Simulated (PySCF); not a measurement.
## Computed structure and properties of [Eu(ox)]+

System: [Eu(ox)]+ (singlet in the valence; each metal's 4f electrons, 6 of them, lie in its core potential, out of spins and levels); start: template (C2v). Method: PySCF 2.14.0, RKS PBE0, Eu lcecp-1-SVP with ECP52, O def2-SVP, C def2-SVP; non-relativistic Hamiltonian with scalar-relativistic core potentials where named; density fitting; no spin-orbit coupling.

Input of the relaxation:

```python
mol = gto.M(atom='''
Eu     0.00000     0.00000    -1.17997
O      1.33000    -0.00000     0.91913
O     -1.33000     0.00000     0.91913
C      0.78000    -0.00000     2.06913
C     -0.78000     0.00000     2.06913
O      1.35000    -0.00000     3.16913
O     -1.35000     0.00000     3.16913''',
    basis={'Eu': 'lcecp-1-SVP', 'O': 'def2-SVP', 'C': 'def2-SVP'},
    ecp={'Eu': 'lcecp-1-SVP'},
    charge=1, spin=0)
mf = dft.RKS(mol, xc='PBE0')
mf.grids.atom_grid = (50, 194)  # f atoms: unpruned, at least (60, 302)
mf = mf.density_fit()  # fitting sets: Eu AutoAux, O def2-universal-JKFIT, C def2-universal-JKFIT
mf.conv_tol = 1e-08; mf.max_cycle = 55
mf.kernel(dm0)  # dm0: converged density of the start geometry
# quasi-Newton relaxation in Cartesian coordinates to a largest gradient under 0.00045 Eh/bohr, steps kept in the point group
```

Run from Python with OMP_NUM_THREADS=2; the lines above give its settings. Where DIIS fails, smearing, a level shift and second-order steps follow.
It took 65 s on 2 threads of Arm Neoverse N1, with other jobs on the host, from the converged density of the start.

Course of the relaxation:

```csv
step,energy above end (eV),largest force component within the symmetry (eV/Å)
0,3.0790,6.704
1,1.4979,6.528
2,0.1676,2.305
3,0.0464,1.155
4,0.0033,0.236
5,0.0003,0.085
6,0.0000,0.027
7,0.0000,0.006
```

Relaxed geometry (C2v):

```xyz
7

Eu    0.0000    0.0000   -0.7878
O     1.2525    0.0000    0.8027
O    -1.2525    0.0000    0.8027
C     0.7849    0.0000    2.0932
C    -0.7849    0.0000    2.0932
O     1.4478    0.0000    3.0654
O    -1.4478    0.0000    3.0654
```

```
    contact      Å
Eu1–O2 (ox)  2.025
```

On the finer grid (75, 302):

```yaml
HOMO: -12.05 eV
LUMO: -7.90 eV
Dipole_about_the_centre_of_mass: 11.61 D
Set_of_Mulliken_populations_of_Eu1_outside_the_core_potential: s 2.13, p 6.09, d 1.17, f 0.08
D3_BJ_dispersion_energy_not_in_the_energies: -0.152 eV
```

```
atom  Mulliken (e)  Löwdin (e)  spin (e)
 Eu1          1.53        1.27      0.00
  O2         -0.46       -0.21      0.00
  O3         -0.46       -0.21      0.00
  C4          0.27        0.09      0.00
  C5          0.27        0.09      0.00
  O6         -0.08       -0.02      0.00
  O7         -0.08       -0.02      0.00
```

The 4f levels lie in the core potential and are missing. Their spin isn't counted.

On the grid (50, 194), as all that follows. Harmonic modes: a minimum; lowest 93 cm⁻¹ (negative: unstable), highest 1981 cm⁻¹, zero-point energy 0.715 eV.

Rigid scan of ox along the line from its metal:

| distance to the donors' midpoint (Å) | energy (eV) |
| --- | --- |
| 1.29 | 1.987 |
| 1.39 | 0.816 |
| 1.49 | 0.187 |
| 1.59 | 0.000 |
| 1.69 | 0.156 |
| 1.79 | 0.566 |
| 1.89 | 1.154 |
| 2.04 | 2.239 |

One start shape was tried, so this needn't be the lowest isomer.

An lcecp potential fixes the number of 4f electrons, so in runs with it no electron can move into or out of that shell.
